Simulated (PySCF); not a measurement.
These 3 structures share the formula C2H7BF2Si. The calculation used PBE0-D3(BJ)/def2-SVP geometry optimisation, gas phase in PySCF 2.14.0. Energies are electronic, without zero-point or thermal terms, for one conformer each. No frequencies were run at this level. Point groups hold within 0.08 Å.

Problem. Order them by energy at this level, lowest first, and give relative energies in kcal/mol.
A. `[CH3:1][CH2:2][SiH2:3][B:4]([F:5])[F:6]` with C1–C2–Si3–B4 -177°, C2–Si3–B4–F5 27°
B. `[CH3:1][SiH2:2][CH2:3][B:4]([F:5])[F:6]` with C1–Si2–C3–B4 -60°, Si2–C3–B4–F5 -93°
C. `[CH3:1][C@@H:2]([SiH3:3])[B:4]([F:5])[F:6]` with C1–C2–B4–F5 160°

Solution. B (0.0), C (12.2), A (22.6).

```json
{"SMILES": "C[SiH2]CB(F)F", "E (Eh)": "-593.84703", "E rel (kcal/mol)": "0.0", "dipole (D)": "1.61", "point group": "C1", "A, B, C (MHz)": "4250, 1685, 1415"}
{"SMILES": "C[C@@H]([SiH3])B(F)F", "E (Eh)": "-593.82762", "E rel (kcal/mol)": "12.2", "dipole (D)": "1.69", "point group": "C1", "A, B, C (MHz)": "3462, 2017, 1532"}
{"SMILES": "CC[SiH2]B(F)F", "E (Eh)": "-593.81101", "E rel (kcal/mol)": "22.6", "dipole (D)": "1.42", "point group": "C1", "A, B, C (MHz)": "6160, 1241, 1077"}
```

Cost: 3 timed runs behind this (PBE0-D3(BJ)/def2-SVP geometry optimisation; inputs of 13 atoms) took 40 s to 1.9 min of wall time each, on one thread of Arm Neoverse V1. The hosts were shared with other jobs, which can slow a run.
